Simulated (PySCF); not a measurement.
Unrelated species, one level of theory. Theory: TDDFT CAM-B3LYP/def2-SVPD, vertical, gas phase, core orbitals frozen in the response in PySCF 2.14.0, density-fitted response routines. Geometries: GFN2-xTB; one conformer of each isolated species. Triplets are in the Tamm–Dancoff approximation.

Task: Rank by computed HOMO–LUMO gap, lowest first.
A. `C#CC#C[C@@H](C#N)N=C`
B. `C[SiH2]SC1(C)CC1`
C. `CC(C)S[C@H]1C[SiH2]1`
D. `O1C=COC(=O)[SiH2]1`
E. `O=C1O[SiH2]OC1=C`

Result: C (7.99 eV), D (8.18 eV), E (8.54 eV), A (8.69 eV), B (9.00 eV).

```csv
SMILES,gap (eV),T1 (eV),first f ≥ 0.01 (nm),LUMO (eV),f (S1),S1 mainly
CC(C)S[C@H]1C[SiH2]1,7.99,4.42,242,0.85,0.041,H→L+2 (46%)
O=C1OC=CO[SiH2]1,8.18,3.97,246,-0.14,0.002,H-1→L (94%)
C=C1O[SiH2]OC1=O,8.54,3.49,217,-0.37,0.000,H-1→L (94%)
C#CC#C[C@@H](C#N)N=C,8.69,3.85,183,-0.40,0.000,H→L (57%)
C[SiH2]SC1(C)CC1,9.00,5.27,192,1.00,0.003,H→L (67%)
```

H and L stand for HOMO and LUMO.

- `CC(C)S[C@H]1C[SiH2]1`: Löwdin shares by element: HOMO sulfur 51%, carbon 20% or more, silicon 12% (atoms not listed hold the other 17%); LUMO silicon 35%, hydrogen 11% or more, carbon 10% or more, sulfur 10% (atoms not listed hold the other 35%).
- `O=C1OC=CO[SiH2]1`: Löwdin shares by element: HOMO carbon 53% or more, oxygen 34% or more; LUMO oxygen 37% or more, carbon 34% or more, silicon 14% (atoms not listed hold the other 15%).
- `C=C1O[SiH2]OC1=O`: Löwdin shares by element: HOMO carbon 59% or more, oxygen 28% or more; LUMO carbon 61%, oxygen 17% or more (atoms not listed hold the other 22%).
- `C#CC#C[C@@H](C#N)N=C`: Löwdin shares by element: HOMO (one of a set within 0.03 eV) carbon 90% or more; LUMO carbon 41% or more, nitrogen 14% or more (atoms not listed hold the other 45%).
- `C[SiH2]SC1(C)CC1`: Löwdin shares by element: HOMO sulfur 67%, carbon 12% or more, silicon 9%; LUMO silicon 28%, sulfur 21%, carbon 13% or more, hydrogen 8% or more (atoms not listed hold the other 30%).

Without π bonds the low states are Rydberg-like; a valence basis with one diffuse set may place them up to an eV too high.

Time and hardware: 5 timed runs behind this (TDDFT CAM-B3LYP/def2-SVPD; inputs of 11 to 19 atoms) needed 41 s to 2.2 min of wall time each (median 60 s), on one thread of Arm Neoverse N1 or Arm Neoverse V2. The hosts were shared with other jobs, which can slow a run.
